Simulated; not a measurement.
Values are calculated unless marked as measured or tabulated.
The cadmium ion Cd4+, configuration [Kr] 4d6 5p2 (not the ground configuration). Level of theory: Dirac Kohn-Sham, revPBE, spin-unpolarised, spherical densities, finite nucleus; open shells are shared between the two j in proportion to 2j + 1; Fermi nuclear charge, rms radius 4.6087 fm (a radial shooting solver on a logarithmic mesh with Libxc functionals).

Normalised radial functions P(r) = r R(r) (large component), r in bohr:

```
   r/bohr * 5p1/2, o 5p3/2 (the largest magnitude, 0.787, reaches the edge; | marks zero, & curves that meet)
 0.004897                             &
 0.005656                             &
 0.006479                             &
 0.007483                             o*
 0.008573                             o*
 0.009901                             |&
  0.01134                             |&
   0.0131                             |&
  0.01513                             |o*
  0.01733                             | &
  0.02002                             | &
  0.02293                             | o*
  0.02649                             |  &
  0.03035                             |  o*
  0.03505                             |   &
  0.04015                             |    &
  0.04637                             |    &
  0.05355                             |     &
  0.06135                             |     &
  0.07085                             |     &
  0.08118                             |     &
  0.09375                             |    &
   0.1074                             |  *o
    0.124                             |*o
   0.1421                            &|
   0.1641                         *o  |
   0.1895                      *o     |
   0.2172                     &       |
   0.2508                    &        |
   0.2873                    o*       |
   0.3318                      o*     |
   0.3802                          o* |
   0.4391                             | o*
    0.503                             |      o*
   0.5809                             |          o*
   0.6709                             |             &
   0.7686                             |             &
   0.8877                             |         *o
    1.017                             |   *o
    1.175                        * o  |
    1.346                * o          |
    1.554         *o                  |
     1.78    *o                       |
    2.056  &                          |
    2.375   &                         |
    2.721       &                     |
    3.142            o*               |
      3.6                  &          |
    4.157                      o*     |
    4.763                          &  |
    5.501                            &|
    6.302                            o*
    7.278                             &
```

5p1/2: eigenvalue -40.295 eV, 3 radial nodes at r = 0.131, 0.406, 1.09 bohr, <r> = 2.26 bohr, 90 % of the charge inside 3.23 bohr. 5p3/2: eigenvalue -39.254 eV, 3 radial nodes at r = 0.136, 0.419, 1.12 bohr, <r> = 2.31 bohr, 90 % of the charge inside 3.30 bohr.

Timing: the calculation behind this took 0.16 s (wall time) on one thread (processor not recorded).
